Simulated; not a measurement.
H₈Ga₂N₂, singlet, geometry from GFN2-xTB (such geometries of metal compounds can be far from the true shape); REVPBE/6-31G* in the program.

The input:
Input:
```yaml
crystal:
  periodic: [false, false, false]
  atoms:
    - {symbol: Ga, position_ang: [1.43325674, -0.04914120, -0.01242721]}
    - {symbol: Ga, position_ang: [-1.43330578, 0.04905814, 0.00469389]}
    - {symbol: N, position_ang: [0.04892703, 1.42856293, -0.00184163]}
    - {symbol: H, position_ang: [0.06542587, 2.05140408, -0.81181597]}
    - {symbol: H, position_ang: [0.07482363, 2.04206859, 0.81518357]}
    - {symbol: H, position_ang: [2.19582426, -0.06052477, 1.32822993]}
    - {symbol: H, position_ang: [2.14622730, -0.08849423, -1.37917965]}
    - {symbol: N, position_ang: [-0.04875191, -1.42826630, 0.02946082]}
    - {symbol: H, position_ang: [-0.07543448, -2.06835750, -0.76667550]}
    - {symbol: H, position_ang: [-0.06420360, -2.02407951, 0.85973660]}
    - {symbol: H, position_ang: [-2.17881498, 0.08933648, 1.35435831]}
    - {symbol: H, position_ang: [-2.16355380, 0.05914519, -1.35343865]}
basis:
  gaussian:
    orbitals: 6-31G*
hamiltonian:
  xc: revpbe
```

It wrote (shortened):

```
Functional definition: revPBE
1512 factors; their error is unknown
mean field evaluation 1: about -107830.6963 eV, gradient 8.9e1 eV
mean field evaluation 2: about -107786.1857 eV, gradient 1.6e2 eV
mean field evaluation 4: about -107844.5027 eV, gradient 1.0e1 eV
mean field evaluation 8: about -107844.6535 eV, gradient 2.8e-1 eV
mean field evaluation 16: about -107844.6224 eV, gradient 4.2e-5 eV
mean field -107844.62240402 eV, -3963.2167736372 hartree, gradient 1.2e-5 eV, S^2 0.000000; 0 other end points of the search recorded, 0 dependent functions left out
reference -107844.62248793 eV, -3963.2167767208 hartree; 42, 42 occupied and 74, 74 virtual orbitals, 1512 factors
Total energy: -107844.62248793 eV, -3963.2167767208 hartree
```
